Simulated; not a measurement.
The numbers below are computed, except where a source is named.
Species: Ir V. Configuration: [Xe] 4f14 5d3 6p2 (not the ground configuration).

Level of theory: scalar-relativistic Kohn-Sham, SCAN, spin-polarised, spherical densities, finite nucleus; open shells are filled with parallel spins first (spin-orbit coupling, left out, can overturn this in heavy ions); meta-GGA in the generalised Kohn-Sham scheme; Fermi nuclear charge, rms radius 5.4032 fm (a radial shooting solver on a logarithmic mesh with Libxc functionals).

Energy parts (hartree):
| part | energy |
|---|---|
| total | -17821.6858 |
| kinetic | 19806.9939 |
| electron-nucleus | -44060.6549 |
| Hartree | 6777.4124 |
| exchange-correlation | -345.4371 |

Orbitals (lengths in bohr, moments of r in powers of bohr; <r^-3> diverges for s and p1/2):
orbital  occ.  eigenvalue (hartree)  <r^-3>
1s up       1             -2802.333       -
1s down     1             -2802.331       -
2s up       1             -493.0694       -
2s down     1             -493.0614       -
2p up       3             -428.5601   23050
2p down     3             -428.5516   23050
3s up       1             -117.4491       -
3s down     1             -117.4456       -
3p up       3             -98.47307    5227
3p down     3             -98.46845    5227
3d up       5             -77.53937   656.7
3d down     5             -77.53130   656.6
4s up       1             -26.99279       -
4s down     1             -26.97849       -
4p up       3             -20.73942    1237
4p down     3             -20.72580    1236
4d up       5             -13.03127   135.3
4d down     5             -13.01398   135.3
4f up       7              -4.49714   25.03
4f down     7              -4.47015   25.19
5s up       1              -5.82570       -
5s down     1              -5.73823       -
5p up       3              -4.17396   207.9
5p down     3              -4.06702   212.5
5d up       3              -2.22367   15.34
6p up       2              -1.36840   41.87

The highest occupied level is 6p up at -37.236 eV. The spin density at the nucleus is -7.66 e/bohr^3 (1s -0.79, 2s -0.49, 3s 1.13, 4s 5.27, 5s -12.79). The electron density at the nucleus is 1.947e+06 e/bohr^3 (large components only). Summed over all electrons, <r^2> = 41.30 bohr^2, which gives a Langevin (diamagnetic) susceptibility term of -32.7 x 10^-6 cm^3/mol.

Empty levels of this run are not shown, since the potential may be unsettled where no density lies.

The calculation behind this took 0.35 s of wall time on one thread (processor not recorded).
